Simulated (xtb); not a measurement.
C$_{6}$H$_{15}$B, charge +2, singlet, geometry from GFN2-xTB of the parent state (a state made from the parent by changing its charge); GFN0-xTB (xtb).

xtb was given this input:
```
$ xtb mol.xyz --gfn 0 --chrg 2 --uhf 0 --json

# file mol.xyz
22

B      0.10960004     0.05448047     0.16764879
C      1.34971883     0.26734358    -0.78850144
C      1.18205715    -0.08974423    -2.26639284
H      2.21475437    -0.27534128    -0.39456294
H      1.63294292     1.32418425    -0.71934327
H      0.37911736     0.48917675    -2.71572930
H      0.94540644    -1.14552137    -2.37871485
H      2.09680779     0.11268753    -2.82145337
C     -1.35504184    -0.20569525    -0.37895485
C     -2.04302334     1.13915030    -0.67099684
H     -1.97186892    -0.74109051     0.34641724
H     -1.36331242    -0.79190263    -1.29943239
H     -1.49029615     1.69835735    -1.42222400
H     -2.09496543     1.74476586     0.23111726
H     -3.05562121     0.98065894    -1.03690360
C      0.34127770     0.14063981     1.73608776
C      0.49544493    -1.27220069     2.32357944
H     -0.50215915     0.61716517     2.24140370
H      1.23533184     0.71115598     1.99775170
H      1.35292307    -1.77609706     1.88305125
H     -0.39001887    -1.87000190     2.12028003
H      0.64035737    -1.22756071     3.40117103
```

**Question.** Predict the main parts of the log of this xtb run.

**Answer.** 
```
   ID    Z sym.   atoms
    1    5 B      1
    2    6 C      2, 3, 9, 10, 16, 17
    3    1 H      4-8, 11-15, 18-22

           -------------------------------------------------
          |                Calculation Setup                |
           -------------------------------------------------

           -------------------------------------------------
          |                 G F N 0 - x T B                 |
           -------------------------------------------------

          ...................................................
          :                      SETUP                      :
          :.................................................:
          :  # basis functions                  58          :
          :  # atomic orbitals                  58          :
          :  # shells                           44          :
          :  # electrons                        40          :
          :  electronic temp.          300.0000000     K    :
          :  accuracy                    1.0000000          :
          :  -> integral cutoff          0.2500000E+02      :
          :  -> integral neglect         0.1000000E-07      :
          ...................................................

         :::::::::::::::::::::::::::::::::::::::::::::::::::::
         ::                     SUMMARY                     ::
         :::::::::::::::::::::::::::::::::::::::::::::::::::::
         :: total energy             -18.706759371836 Eh    ::
         :: gradient norm              0.078959267368 Eh/a0 ::
         :: HOMO-LUMO gap              0.023111192193 eV    ::
         ::.................................................::
         :: H0 energy                -21.840053152990 Eh    ::
         :: repulsion energy           0.361119925975 Eh    ::
         :: electrostat energy         2.816057106917 Eh    ::
         :: -> Gsolv                   0.000000000000 Eh    ::
         ::    -> Gsasa                0.000000000000 Eh    ::
         ::    -> Gshift               0.000000000000 Eh    ::
         :: dispersion energy         -0.005555863125 Eh    ::
         :: short-range corr.         -0.038327388612 Eh    ::
         :: add. restraining           0.000000000000 Eh    ::
         :: total charge               2.000000000000 e     ::
         :::::::::::::::::::::::::::::::::::::::::::::::::::::

           -------------------------------------------------
          |                Property Printout                |
           -------------------------------------------------

    * Orbital Energies and Occupations

         #    Occupation            Energy/Eh            Energy/eV
      -------------------------------------------------------------
         1        2.0000           -0.6333260             -17.2337
       ...           ...                  ...                  ...
         8        2.0000           -0.5534353             -15.0597
         9        2.0000           -0.5477360             -14.9047
        10        2.0000           -0.5416982             -14.7404
        11        2.0000           -0.5370864             -14.6149
        12        2.0000           -0.5337848             -14.5250
        13        2.0000           -0.5081240             -13.8268
        14        2.0000           -0.5049927             -13.7415
        15        2.0000           -0.5018293             -13.6555
        16        2.0000           -0.5001005             -13.6084
        17        2.0000           -0.4978446             -13.5470
        18        2.0000           -0.4971234             -13.5274
        19        2.0000           -0.4902713             -13.3410
        20        1.2198           -0.4404162             -11.9843 (HOMO)
        21        0.7802           -0.4395668             -11.9612 (LUMO)
        22                         -0.2486063              -6.7649
        23                         -0.1606892              -4.3726
        24                         -0.1575636              -4.2875
        25                         -0.1514266              -4.1205
        26                         -0.1300195              -3.5380
        27                         -0.1271758              -3.4606
        28                         -0.1224002              -3.3307
        29                         -0.1181056              -3.2138
        30                         -0.1110228              -3.0211
        31                         -0.0958910              -2.6093
       ...                                ...                  ...
        58                          0.4281352              11.6502
      -------------------------------------------------------------
                  HL-Gap            0.0008493 Eh            0.0231 eV
             Fermi-level            0.0000000 Eh            0.0000 eV

     #   Z          covCN         q      C6AA      α(0)
     1   5 B        2.700    -0.003    36.835     9.920
     2   6 C        3.721    -0.109    25.386     7.281
     3   6 C        3.749    -0.421    33.368     8.337
     4   1 H        0.924     0.194     1.128     1.661
     5   1 H        0.924     0.199     1.104     1.643
     6   1 H        0.925     0.244     0.901     1.485
     7   1 H        0.925     0.263     0.828     1.423
     8   1 H        0.925     0.296     0.720     1.327
     9   6 C        3.721    -0.107    25.331     7.273
    10   6 C        3.751    -0.424    33.458     8.348
    11   1 H        0.924     0.191     1.144     1.673
    12   1 H        0.924     0.185     1.177     1.697
    13   1 H        0.925     0.250     0.876     1.464
    14   1 H        0.925     0.264     0.824     1.419
    15   1 H        0.925     0.293     0.731     1.337
    16   6 C        3.720    -0.123    25.686     7.324
    17   6 C        3.751    -0.421    33.358     8.335
    18   1 H        0.924     0.200     1.101     1.641
    19   1 H        0.924     0.206     1.068     1.616
    20   1 H        0.925     0.265     0.821     1.417
    21   1 H        0.925     0.260     0.842     1.435
    22   1 H        0.925     0.297     0.718     1.325

 Mol. C6AA /au·bohr⁶  :       2798.122843
 Mol. C8AA /au·bohr⁸  :      69035.753292
 Mol. α(0) /au        :         79.378389

Wiberg/Mayer (AO) data.
largest (>0.10) Wiberg bond orders for each atom

 ---------------------------------------------------------------------------
     #   Z sym  total        # sym  WBO       # sym  WBO       # sym  WBO
 ---------------------------------------------------------------------------
     1   5 B    1.969 --     2 C    0.660     9 C    0.596    16 C    0.535
     2   6 C    3.606 --     3 C    1.005     4 H    0.954     5 H    0.952
                             1 B    0.660
     3   6 C    3.930 --     2 C    1.005     7 H    0.978     6 H    0.977
                             8 H    0.948
     4   1 H    0.971 --     2 C    0.954
     5   1 H    0.977 --     2 C    0.952
     6   1 H    0.977 --     3 C    0.977
     7   1 H    0.980 --     3 C    0.978
     8   1 H    0.951 --     3 C    0.948
     9   6 C    3.594 --    10 C    1.020    11 H    0.960    12 H    0.951
                             1 B    0.596
    10   6 C    3.946 --     9 C    1.020    13 H    0.976    14 H    0.976
                            15 H    0.938
    11   1 H    0.967 --     9 C    0.960
    12   1 H    0.965 --     9 C    0.951
    13   1 H    0.978 --    10 C    0.976
    14   1 H    0.979 --    10 C    0.976
    15   1 H    0.949 --    10 C    0.938
    16   6 C    3.562 --    17 C    1.025    18 H    0.958    19 H    0.957
                             1 B    0.535
    17   6 C    3.945 --    16 C    1.025    20 H    0.976    21 H    0.976
                            22 H    0.932
    18   1 H    0.968 --    16 C    0.958
    19   1 H    0.967 --    16 C    0.957
    20   1 H    0.979 --    17 C    0.976
    21   1 H    0.978 --    17 C    0.976
    22   1 H    0.948 --    17 C    0.932
 ---------------------------------------------------------------------------

Topologies differ in total number of bonds
Writing topology from bond orders to xtbtopo.mol

 dipole moment from electron density (au)
     X       Y       Z
   0.1767   0.1480   0.9278  total (Debye):    2.430

           -------------------------------------------------
          | TOTAL ENERGY              -18.706759371836 Eh   |
          | GRADIENT NORM               0.078959267368 Eh/α |
          | HOMO-LUMO GAP               0.023111192193 eV   |
           -------------------------------------------------

normal termination of xtb
```
